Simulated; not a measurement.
Reactions of `C[B]([SiH3])[GaH2]`.

Gas-phase electronic energies from the program, PBE0-D4/def2-TZVP geometries. CCSD(T)/CBS adds triple-zeta CCSD(T) − MP2 to the extrapolated MP2 energy (def2 sets, frozen cores). This one scheme is used for every species, atoms too. For atomizations the MP2-based limit and the directly extrapolated one differ by several kJ/mol either way, and by 10 to 25 for some Ge, Se and Sn compounds, so smaller differences from it don't rank the levels. Functionals use def2-TZVPP. Open shells (•) are unrestricted, without spin–orbit coupling. Spin–orbit coupling would lower the free atoms: a little for B, C, Si; clearly for Ga. Bonds to As, Ga are less sure, by a few kJ/mol each and by 10 to 20 or more in all where they break to atoms, as the def2 sets lack core-valence functions. Scalar relativity is left out up to krypton. One conformer a species, not always the lowest.

| reaction | CCSD(T)/CBS(def2) (kJ/mol) |
| --- | --- |
| `C[B]([SiH3])[GaH2]` → `C[B][SiH3]`• + `[GaH2]`• | ? |
| `C[B]([SiH3])[GaH2]` → B• + C• + Ga• + 8 H• + Si• | 3679 |
| `C[B]([SiH3])[GaH2]` + `[CH3][AlH][SH]` → `[CH3][AlH][S][GaH2]` + `CB[SiH3]` | -112 |
| `C[B]([SiH3])[GaH2]` + HCl → `[SiH3][B](Cl)[GaH2]` + CH₄ | -95 |
| `C[B]([SiH3])[GaH2]` + dichlorosilane → `C[SiH](Cl)Cl` + `[SiH3][BH][GaH2]` | -15 |
| `C[B]([SiH3])[GaH2]` + `CBN` → `CB[NH][GaH2]` + `CB[SiH3]` | ? |
| `C[B]([SiH3])[GaH2]` → `[SiH3][BH][GaH2]` + `[CH2]` (triplet) | 477 |
| `C[B]([SiH3])[GaH2]` + `N[AsH2]` → `N[AsH][GaH2]` + `CB[SiH3]` | ? |
| `C[B]([SiH3])[GaH2]` + H₂O → `CB(O)[SiH3]` + `[GaH3]` | -140 |
| `C[B]([SiH3])[GaH2]` + NH₃ → `CB(N)[SiH3]` + `[GaH3]` | -142 |

Question: Fill in the missing values. (Estimate.)

Answer: The calculation gave: `C[B]([SiH3])[GaH2]` → `C[B][SiH3]`• + `[GaH2]`•: +327.4 kJ/mol; `C[B]([SiH3])[GaH2]` + `CBN` → `CB[NH][GaH2]` + `CB[SiH3]`: -48.2 kJ/mol; `C[B]([SiH3])[GaH2]` + `N[AsH2]` → `N[AsH][GaH2]` + `CB[SiH3]`: -55.7 kJ/mol.

Largest T1 diagnostic: 0.015, for `[GaH2]`•.

Wall-clock times of runs on species here (2 to 12 atoms): PBE0-D4/def2-TZVPP single point (22 runs), 0.2 to 5.5 s each; PBE0-D4/def2-TZVP relaxation (22 runs), 0.65 s to 1.9 min each; CCSD(T)/def2-TZVPP single point (22 runs), 0.25 s to 12 min each; PBE0-D4/def2-TZVP vibrational analysis (21 runs), 0.8 s to 3.9 min each. They ran on 2 to 4 threads of various AMD EPYC, Arm Neoverse and Intel Xeon processors (where recorded). Some hosts were shared, and the program was a development build.
